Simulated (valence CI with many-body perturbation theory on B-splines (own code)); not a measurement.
# Es27+: M1 decay

Calculated by valence CI with perturbative core correlation (CI+MBPT): four valence electrons over a frozen Dirac-Fock core [Xe] 4f14, a basis of 9 s, 9 p, 10 d, 8 f, 5 g, 3 h, 1 i functions for each j, with the one-electron correlation potential Σ1 (screened to all orders), the two-electron term Σ2, the three-electron term Σ3, Breit, model QED; selected single and double excitations, second order for the rest (own B-spline code, finite nucleus).

No measured spectrum was set against this ion. As an estimate, large intervals hold to a few tenths of a per cent, small ones and those within an open d or f shell to about a per cent. Only levels of the ground parity were solved; by the run's estimate the other parity begins above the list, which can be wrong where configurations are misplaced.

Lines 1 to 50 of 114 in falling wavelength, among levels below 83.100 eV, chosen from the decays that carry over 1 % of a level's rate. Wavelengths and rates use the calculated energies. S is in atomic units (e²a₀⁴ for E2 and M2, e²a₀⁶ for E3), for M1 in squared Bohr magnetons. Weak lines are less certain than strong ones. Lines between different terms over intervals too small for the method are left out, as are lines whose strength nearly cancels. The highest levels of a list are the least certain.

Levels are named by their leading jj configuration (3d3/2^4 stands for four electrons in 3d with j = 3/2), which in mixed levels can hold well under half, so a name can repeat and another be missing. Letters in brackets count levels of one name in rising energy.

```tsv
λ vac (nm)	Upper	Lower	Type	A (s⁻¹)	S (a.u.)
1482	(5d3/2^3 5d5/2) J=3	(5d3/2^3 5d5/2) J=2	M1	3.61e+00	3.05e+00
1268	(5d3/2^2 5d5/2^2) J=6	(5d3/2^2 5d5/2^2) J=5	M1	3.43e+00	3.37e+00
973.2	(5d3/2^3 5d5/2) J=3	(5d3/2^3 5d5/2) J=4	M1	8.78e+00	2.10e+00
362.8	(5d3/2^2 5d5/2^2) J=4 [b]	(5d3/2^2 5d5/2^2) J=3 [a]	M1	1.26e+02	2.00e+00
329.8	(5d3/2^3 5d5/2) J=2	(5d3/2^3 5d5/2) J=1	M1	4.13e+02	2.75e+00
302.2	(5d3/2^2 5d5/2^2) J=2 [d]	(5d3/2^2 5d5/2^2) J=2 [c]	M1	2.97e+02	1.52e+00
262.9	(5d3/2^2 5d5/2^2) J=2 [b]	(5d3/2^2 5d5/2^2) J=2 [a]	M1	2.71e+02	9.14e-01
170.7	(5d3/2^2 5d5/2^2) J=2 [d]	(5d3/2^2 5d5/2^2) J=2 [b]	M1	2.02e+02	1.86e-01
158.4	(5d3/2^2 5d5/2^2) J=2 [d]	(5d3/2^2 5d5/2^2) J=3 [b]	M1	5.91e+01	4.36e-02
151.5	(5d3/2^2 5d5/2^2) J=4 [c]	(5d3/2^2 5d5/2^2) J=4 [a]	M1	5.56e+02	6.45e-01
142.0	(5d3/2^2 5d5/2^2) J=2 [d]	(5d3/2^2 5d5/2^2) J=1	M1	7.96e+01	4.22e-02
127.9	(5d3/2 5d5/2^3) J=3 [a]	(5d3/2^2 5d5/2^2) J=4 [c]	M1	1.23e+03	6.65e-01
120.6	(5d3/2 5d5/2^3) J=2 [a]	(5d3/2^2 5d5/2^2) J=2 [d]	M1	9.91e+02	3.22e-01
120.3	(5d3/2 5d5/2^3) J=1 [b]	(5d3/2^2 5d5/2^2) J=0 [b]	M1	4.36e+03	8.45e-01
114.3	(5d3/2 5d5/2^3) J=3 [b]	(5d3/2^2 5d5/2^2) J=2 [d]	M1	1.55e+03	6.00e-01
113.6	(5d3/2^2 5d5/2^2) J=2 [d]	(5d3/2^2 5d5/2^2) J=3 [a]	M1	3.06e+02	8.32e-02
103.5	(5d3/2^2 5d5/2^2) J=2 [d]	(5d3/2^2 5d5/2^2) J=2 [a]	M1	4.90e+01	1.01e-02
100.8	(5d5/2^4) J=4	(5d3/2 5d5/2^3) J=3 [c]	M1	1.93e+03	6.61e-01
98.23	(5d3/2^2 5d5/2^2) J=0 [b]	(5d3/2^2 5d5/2^2) J=1	M1	6.24e+03	2.19e-01
95.06	(5d3/2^2 5d5/2^2) J=2 [a]	(5d3/2^3 5d5/2) J=3	M1	1.06e+03	1.69e-01
89.46	(5d3/2^2 5d5/2^2) J=4 [a]	(5d3/2^3 5d5/2) J=3	M1	4.98e+03	1.19e+00
89.33	(5d3/2^2 5d5/2^2) J=2 [a]	(5d3/2^3 5d5/2) J=2	M1	1.30e+04	1.72e+00
88.70	(5d3/2 5d5/2^3) J=3 [a]	(5d3/2^2 5d5/2^2) J=2 [b]	M1	1.51e+03	2.74e-01
87.86	(5d3/2^2 5d5/2^2) J=3 [a]	(5d3/2^3 5d5/2) J=3	M1	2.68e+04	4.71e+00
87.36	(5d3/2 5d5/2^3) J=1 [b]	(5d3/2^2 5d5/2^2) J=2 [d]	M1	1.40e+04	1.04e+00
87.26	(5d3/2 5d5/2^3) J=3 [a]	(5d3/2^2 5d5/2^2) J=4 [b]	M1	4.05e+03	6.98e-01
86.51	(5d3/2 5d5/2^3) J=3 [c]	(5d3/2^2 5d5/2^2) J=2 [d]	M1	4.74e+03	7.96e-01
86.19	(5d3/2 5d5/2^3) J=2 [a]	(5d3/2^2 5d5/2^2) J=2 [c]	M1	3.37e+03	4.00e-01
84.96	(5d5/2^4) J=2	(5d3/2 5d5/2^3) J=3 [c]	M1	7.04e+03	8.01e-01
82.94	(5d3/2^2 5d5/2^2) J=3 [a]	(5d3/2^3 5d5/2) J=2	M1	1.94e+04	2.87e+00
82.92	(5d3/2 5d5/2^3) J=3 [b]	(5d3/2^2 5d5/2^2) J=2 [c]	M1	1.15e+03	1.71e-01
81.93	(5d3/2^2 5d5/2^2) J=4 [a]	(5d3/2^3 5d5/2) J=4	M1	4.16e+04	7.63e+00
81.59	(5d3/2^3 5d5/2) J=1	(5d3/2^4) J=0	M1	4.58e+04	2.77e+00
81.50	(5d3/2 5d5/2^3) J=1 [a]	(5d3/2^2 5d5/2^2) J=2 [b]	M1	4.57e+03	2.75e-01
80.31	(5d3/2 5d5/2^3) J=2 [b]	(5d3/2^2 5d5/2^2) J=2 [d]	M1	2.62e+03	2.52e-01
78.55	(5d5/2^4) J=4	(5d3/2 5d5/2^3) J=3 [b]	M1	6.32e+03	1.02e+00
77.70	(5d3/2 5d5/2^3) J=5	(5d3/2^2 5d5/2^2) J=4 [b]	M1	2.08e+04	3.98e+00
76.79	(5d3/2 5d5/2^3) J=4 [a]	(5d3/2^2 5d5/2^2) J=5	M1	4.55e+03	6.88e-01
74.47	(5d3/2^2 5d5/2^2) J=5	(5d3/2^3 5d5/2) J=4	M1	2.37e+04	3.99e+00
74.32	(5d3/2 5d5/2^3) J=1 [a]	(5d3/2^2 5d5/2^2) J=1	M1	2.71e+04	1.24e+00
72.39	(5d3/2^2 5d5/2^2) J=1	(5d3/2^3 5d5/2) J=2	M1	4.59e+04	1.94e+00
72.36	(5d3/2 5d5/2^3) J=5	(5d3/2^2 5d5/2^2) J=6	M1	1.08e+04	1.67e+00
72.10	(5d3/2^2 5d5/2^2) J=3 [b]	(5d3/2^3 5d5/2) J=3	M1	6.43e+03	6.25e-01
71.61	(5d3/2 5d5/2^3) J=3 [c]	(5d3/2^2 5d5/2^2) J=4 [c]	M1	2.63e+04	2.51e+00
71.22	(5d3/2 5d5/2^3) J=4 [a]	(5d3/2^2 5d5/2^2) J=3 [a]	M1	2.43e+04	2.93e+00
71.01	(5d3/2 5d5/2^3) J=6	(5d3/2^2 5d5/2^2) J=6	M1	2.18e+04	3.76e+00
70.73	(5d3/2^2 5d5/2^2) J=4 [b]	(5d3/2^3 5d5/2) J=3	M1	9.63e+03	1.14e+00
70.67	(5d3/2^2 5d5/2^2) J=0 [a]	(5d3/2^3 5d5/2) J=1	M1	1.15e+05	1.51e+00
70.66	(5d3/2 5d5/2^3) J=2 [a]	(5d3/2^2 5d5/2^2) J=2 [b]	M1	2.33e+04	1.53e+00
70.35	(5d3/2 5d5/2^3) J=3 [a]	(5d3/2^2 5d5/2^2) J=3 [a]	M1	4.02e+04	3.63e+00
```

Run time: the run behind this took 2.3 min of wall time on one thread of Intel Xeon Platinum 8559C (Emerald Rapids). The host was shared, so the time is rough.
